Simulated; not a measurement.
Reactions of `[SiH3]C=[Se]`.

Isolated molecules relaxed with PBE0-D4/def2-TZVP; ΔE leaves out vibrations. CBS: MP2 limit from def2 TZ/QZ plus the TZ coupled-cluster correction, frozen cores. This one scheme is used for every species, atoms too. DFT in def2-TZVPP. No spin–orbit coupling; open shells (•) take unrestricted orbitals. Spin–orbit coupling would lower the free atoms: a little for C, Si; clearly for Se. def2 core potentials past Kr. For Sb, Se outer-core shells are correlated without core-valence functions, so the limit isn't a true one: a few kJ/mol of doubt a bond, and 10 to 20 or more in all where bonds break to atoms. Scalar relativity is left out up to krypton. Each species was taken in one conformer, which may not be the lowest.

```tsv
reaction	CCSD(T)/CBS(def2) (kcal/mol)
`[SiH3]C=[Se]` → C• + 4 H• + Se• + Si•	519.5
`[SiH3]C=[Se]` + `ClC1=CB1` → `[SiH3]C1=C(Cl)B1` + `C=[Se]`	?
`[SiH3]C=[Se]` → `C1[SiH2][Se]1`	-25.5
`[SiH3]C=[Se]` + H₂S → `SC=[Se]` + SiH₄	1.4
`[SiH3]C=[Se]` → `C=[Se]` + `[SiH2]`	56.9
`[SiH3]C=[Se]` + `CO[SiH2]S` → `CO[SiH2]S[SiH3]` + `C=[Se]`	?
`[SiH3]C=[Se]` + `C=C(N)S` → `C=C(N)S[SiH3]` + `C=[Se]`	-14.3
`[SiH3]C=[Se]` + `[CH3][SbH][NH2]` → `[CH3][Sb]([NH2])[SiH3]` + `C=[Se]`	-6.8
`[SiH3]C=[Se]` + `F[CH2][AlH2]` → `F[CH2][AlH][SiH3]` + `C=[Se]`	-1.6
`[SiH3]C=[Se]` + HCl → `ClC=[Se]` + SiH₄	?
```

Task: Fill in the missing values. (Estimate.)

Result: The calculation gave: `[SiH3]C=[Se]` + `ClC1=CB1` → `[SiH3]C1=C(Cl)B1` + `C=[Se]`: -4.2 kcal/mol; `[SiH3]C=[Se]` + `CO[SiH2]S` → `CO[SiH2]S[SiH3]` + `C=[Se]`: -16.1 kcal/mol; `[SiH3]C=[Se]` + HCl → `ClC=[Se]` + SiH₄: +11.1 kcal/mol.

Largest T1 diagnostic: 0.017, for `SC=[Se]`.

Wall times of runs on species here (2 to 13 atoms): PBE0-D4/def2-TZVPP single point (19 runs), 0.2 to 11 s each on 2 to 4 threads; PBE0-D4/def2-TZVP vibrational analysis (18 runs), 0.9 s to 7.6 min each on 2 to 4 threads, plus one NVIDIA H100 GPU for one of the runs. They ran on various AMD EPYC, Arm Neoverse and Intel Xeon processors (where recorded). Some hosts and some GPUs were shared with other jobs. The program was a development build.
